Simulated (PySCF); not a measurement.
Input for PySCF:
```python
from pyscf import gto, scf, dft

mol = gto.M(
    atom='''
F    -1.099333   -0.189748    0.050978
B    -0.017998    0.560752   -0.017795
F     1.109332   -0.121780   -0.041092
''',
    basis='3-21g',
    charge=0,
    spin=1,
    verbose=4,
)

mf = dft.UKS(mol)
mf.xc = 'r2scan'
mf.kernel()
```

### Question
Predict the Mulliken (on the basis functions themselves) charges in atom order from R2SCAN/3-21G run with PySCF.

### Answer
F1 -0.27, B2 0.53, F3 -0.27

### Question
Predict the nuclear repulsion energy from R2SCAN/3-21G.

### Answer
55.5145 Eh

### Question
Give the dipole moment at the level R2SCAN/3-21G.

### Answer
0.48 D

These values belong to the state on which the SCF converged, which isn't shown to be the lowest.
